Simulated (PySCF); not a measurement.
Several orderings of computed values.

Each SMILES stands for a single optimised conformer of the isolated species, non-relativistic unless stated. Electronic properties by PySCF.

The conformers computed, where there is a choice (atom-mapped SMILES and torsion angles):
- `[CH3:1][NH:2][Si@@:3]([CH3:4])([F:5])[SiH3:6]`: C1–N2–Si3–C4 -38°
- `[CH3:1][O:2][C:3]([F:4])([F:5])[SiH3:6]`: C1–O2–C3–F4 57°
- `[CH3:1][NH:2][Si@H:3]([SiH3:4])[SiH2:5][C:6]#[N:7]`: C1–N2–Si3–Si4 58°, N2–Si3–Si5–C6 4°
- `[CH3:1][NH:2][Si@H:3]([CH3:4])[SiH2:5][F:6]`: C1–N2–Si3–C4 177°, N2–Si3–Si5–F6 179°
- `[CH3:1][C@H:2]([F:3])[SiH2:4][SiH2:5][NH2:6]`: C1–C2–Si4–Si5 67°, C2–Si4–Si5–N6 -177°, H–N6–Si5–Si4 -51°, H–N6–Si5–Si4 171°
- `[NH2:1][CH2:2][CH2:3][SiH2:4][SiH2:5][F:6]`: N1–C2–C3–Si4 -57°, C2–C3–Si4–Si5 34°, C3–Si4–Si5–F6 174°, H–N1–C2–C3 174°, H–N1–C2–C3 -66°
- `[CH3:1]/[C:2](=[CH:3]/[SiH3:4])[CH:5]([Cl:6])[Cl:7]`: C1–C2–C5–Cl6 59°
- `[NH2:1][SiH2:2][C@@H:3]([F:4])[CH2:5][SiH3:6]`: N1–Si2–C3–F4 59°, Si2–C3–C5–Si6 -177°, H–N1–Si2–C3 178°, H–N1–Si2–C3 -43°
- `[OH:1][CH2:2][C@@H:3]([F:4])[SiH2:5][F:6]`: O1–C2–C3–F4 66°, C2–C3–Si5–F6 -31°, H–O1–C2–C3 -56°
- `[CH3:1][N:2]([CH3:3])[Si@H:4]([F:5])[SiH3:6]`: C1–N2–Si4–F5 164°
- `[CH3:1][N:2]([SiH3:3])[Si@H:4]([CH3:5])[F:6]`: C1–N2–Si4–C5 177°
- `[Cl:1][CH2:2][C@@H:3]([Cl:4])[C@@H:5]1[CH2:6][SiH2:7]1`: Cl1–C2–C3–Cl4 174°, C2–C3–C5–C6 168°

Question: Rank by dipole moment, lowest first (CAM-B3LYP/def2-SVPD at GFN2-xTB geometries).
A. `C/C(=C/[SiH3])C(Cl)Cl`
B. `CN[Si@H](C)[SiH2]F`
C. `O(C)C([SiH3])(F)F`
D. `CN[Si@@](C)(F)[SiH3]`
E. `C[C@H](F)[SiH2][SiH2]N`
F. `CN[Si@@H]([SiH2]C#N)[SiH3]`
G. `NCC[SiH2][SiH2]F`

Answer: C (1.34 D), E (1.53 D), A (1.81 D), D (1.98 D), B (2.95 D), F (3.12 D), G (5.14 D).

Q: By how much do the two ends of that ranking differ?

A: By 3.80 D, between `NCC[SiH2][SiH2]F` and `COC(F)(F)[SiH3]`.

Question: Rank by HOMO energy, lowest first (CAM-B3LYP/def2-SVPD at GFN2-xTB geometries).
A. `C(/C(=C\[SiH3])C)(Cl)Cl`
B. `F[SiH2][C@@H](CO)F`
C. `N[SiH2][C@@H](F)C[SiH3]`
D. `CN(C)[Si@H](F)[SiH3]`

Answer: B (-9.65 eV), A (-9.20 eV), C (-8.92 eV), D (-7.97 eV).

Q: By how much do the two ends of that ranking differ?

A: By 1.68 eV, between `CN(C)[Si@H](F)[SiH3]` and `OC[C@@H](F)[SiH2]F`.

Question: Rank by static isotropic polarisability, highest first (CAM-B3LYP/def2-SVPD at GFN2-xTB geometries).
A. `CN[Si@@](C)(F)[SiH3]`
B. `C[C@H](F)[SiH2][SiH2]N`
C. `COC(F)(F)[SiH3]`
D. `F[Si@H](N([SiH3])C)C`
E. `OC[C@@H](F)[SiH2]F`
F. `CN[Si@H]([SiH3])[SiH2]C#N`
G. `C/C(=C/[SiH3])C(Cl)Cl`

Answer: F (119.6 au), G (104.4 au), B (89.0 au), A (87.0 au), D (81.6 au), C (58.8 au), E (55.6 au).

Q: Give the two extremes of that set as polarisability volumes in Å³.

A: `OC[C@@H](F)[SiH2]F`: 8.25 Å³; `CN[Si@H]([SiH3])[SiH2]C#N`: 17.72 Å³.

Question: Rank by lowest singlet excitation, lowest first (TDDFT CAM-B3LYP/def2-SVPD at GFN2-xTB geometries).
A. `NCC[SiH2][SiH2]F`
B. `C[C@H](F)[SiH2][SiH2]N`
C. `CN[Si@H](C)[SiH2]F`
D. `OC[C@@H](F)[SiH2]F`
E. `C[Si@](F)([SiH3])NC`
F. `CN(C)[Si@H](F)[SiH3]`
G. `CN([SiH3])[Si@H](C)F`

Answer: C (5.27 eV), F (5.39 eV), B (5.81 eV), E (6.38 eV), G (6.52 eV), A (6.76 eV), D (7.25 eV).

Question: Rank by smallest rotational constant, highest first (GFN2-xTB).
A. `F[Si@](NC)([SiH3])C`
B. `F[Si@@H](N(C)C)[SiH3]`
C. `CN([SiH3])[Si@H](C)F`
D. `N[SiH2][C@@H](F)C[SiH3]`
E. `C(Cl)[C@H]([C@@H]1C[SiH2]1)Cl`

Answer: A (1.297 GHz), C (1.236 GHz), B (1.147 GHz), D (0.880 GHz), E (0.707 GHz).

Question: Rank by lowest triplet excitation (Tamm–Dancoff), highest first (TDA CAM-B3LYP/def2-SVPD at GFN2-xTB geometries).
A. `C[C@H](F)[SiH2][SiH2]N`
B. `COC(F)(F)[SiH3]`
C. `C/C(=C/[SiH3])C(Cl)Cl`
D. `OC[C@@H](F)[SiH2]F`
E. `CN[Si@H]([SiH3])[SiH2]C#N`
F. `NCC[SiH2][SiH2]F`
G. `[Si@](NC)(F)(C)[SiH3]`
H. `CN[Si@H](C)[SiH2]F`

Answer: B (7.82 eV), D (6.90 eV), F (6.19 eV), G (6.08 eV), A (5.45 eV), H (4.97 eV), E (4.28 eV), C (3.97 eV).

Wall times: TDDFT CAM-B3LYP/def2-SVPD (11 runs, 12 to 17 atoms), 26 s to 1.8 min each; TDDFT B3LYP/def2-SVPD (15 atoms), 91 s. They ran on one thread of various Arm Neoverse processors. The times give a sense of scale, and aren't a controlled comparison. The hosts were shared, so the times are rough.
